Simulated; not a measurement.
The numbers below are computed, except where a source is named.
All-electron atom: Th IV in [Xe] 4f14 5d10 5f1 6s1 6p6 7p1 (not the ground configuration).

Code: a radial shooting solver on a logarithmic mesh with Libxc functionals. Model: non-relativistic Kohn-Sham, PBE, spin-polarised, spherical densities, point nucleus; open shells are filled with parallel spins first (spin-orbit coupling, left out, can overturn this in heavy ions); relativity is left out, which matters for an element this heavy.

Energy parts (hartree):
part                       energy
total                 -24361.0177
kinetic                24356.0610
electron-nucleus      -57708.0643
Hartree                 9409.9388
exchange-correlation    -418.9532

Orbitals (lengths in bohr, moments of r in powers of bohr; r(max) is where P^2 peaks):
orbital,occ.,eigenvalue (hartree),r(max),<r>,<r^4>
1s up,1,-3527.457,0.01116,0.01680,3.582e-07
1s down,1,-3527.455,0.01116,0.01680,3.582e-07
2s up,1,-609.4834,0.06041,0.07040,0.00005630
2s down,1,-609.4820,0.06041,0.07040,0.00005630
2p up,3,-589.1950,0.04676,0.05938,0.00003494
2p down,3,-589.1935,0.04676,0.05938,0.00003494
3s up,1,-152.9755,0.1635,0.1756,0.001826
3s down,1,-152.9699,0.1635,0.1756,0.001826
3p up,3,-143.1091,0.1533,0.1666,0.001588
3p down,3,-143.1038,0.1533,0.1666,0.001588
3d up,5,-124.6817,0.1196,0.1445,0.001020
3d down,5,-124.6776,0.1196,0.1445,0.001020
4s up,1,-38.69876,0.3579,0.3765,0.03608
4s down,1,-38.69489,0.3579,0.3765,0.03608
4p up,3,-34.18949,0.3548,0.3765,0.03737
4p down,3,-34.18542,0.3548,0.3765,0.03736
4d up,5,-25.79856,0.3428,0.3739,0.03958
4d down,5,-25.79405,0.3428,0.3739,0.03957
4f up,7,-14.22104,0.2929,0.3638,0.04282
4f down,7,-14.21522,0.2929,0.3637,0.04277
5s up,1,-9.14307,0.7437,0.7862,0.6658
5s down,1,-9.12064,0.7435,0.7855,0.6626
5p up,3,-7.43733,0.7688,0.8226,0.8198
5p down,3,-7.41288,0.7685,0.8215,0.8145
5d up,5,-4.48391,0.8338,0.9241,1.409
5d down,5,-4.45342,0.8330,0.9217,1.393
6s up,1,-2.22079,1.589,1.708,14.71
6s down,0,-2.16662,1.591,1.715,14.99
6p up,3,-1.72331,1.729,1.884,22.33
6p down,3,-1.67353,1.736,1.896,22.90
5f up,1,-1.26596,1.072,1.359,8.787
5f down,0,-1.22044,1.064,1.357,8.849
6d up,0,-0.98021,2.153,2.443,67.59
6d down,0,-0.94223,2.168,2.457,68.33
7s up,0,-0.78930,3.450,3.626,287.2
7s down,0,-0.75245,3.435,3.577,270.6
7p up,1,-0.64952,3.891,4.074,457.6

The highest occupied level is 7p up at -17.674 eV. The configuration is held as typed, so some empty levels lie below it. Spin moment in Bohr magnetons: 3. The spin density at the nucleus is 78.02 e/bohr^3 (1s 0.13, 2s 0.02, 3s -0.09, 4s 0.04, 5s -0.79, 6s 78.71). Summed over all electrons, <r^2> = 68.83 bohr^2, which gives a Langevin (diamagnetic) susceptibility term of -54.5 x 10^-6 cm^3/mol.

Run on one thread of a shared host, so times are rough (Intel(R) Xeon(R) Platinum 8375C CPU @ 2.90GHz): 0.27 s of CPU time, 0.27 s wall, 14 iterations on 2585 mesh points.
